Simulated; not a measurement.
Problem. Charge is removed step by step from the 7s1/2 level of U, starting from [Rn] 5f3 6d1 7s2. Method: Dirac Kohn-Sham, BLYP, spin-unpolarised, spherical densities, point nucleus; open shells fill j = l - 1/2 first; computed with a radial shooting solver on a logarithmic mesh with Libxc functionals. At the starting occupation the eigenvalue is -4.034 eV. Estimate the energy to remove one whole electron from this level, the eigenvalue at the end, and how far E(n) bends from a straight line.

Solution. Delta-SCF 6.559 eV; final eigenvalue -9.199 eV; the deviation from the straight line is -0.647 eV at 0.5 electron removed, the largest on the grid computed. Slater's transition state (half an electron removed) gives 6.531 eV. Integrating minus the eigenvalue over the occupation (Janak's theorem) gives 6.559 eV. The mean slope of the eigenvalue, de/dn, is 5.17 eV per electron.

Cost: 5 timed runs behind this needed 0.3 to 0.38 s of wall time each (median 0.31 s), on one thread (processor not recorded).
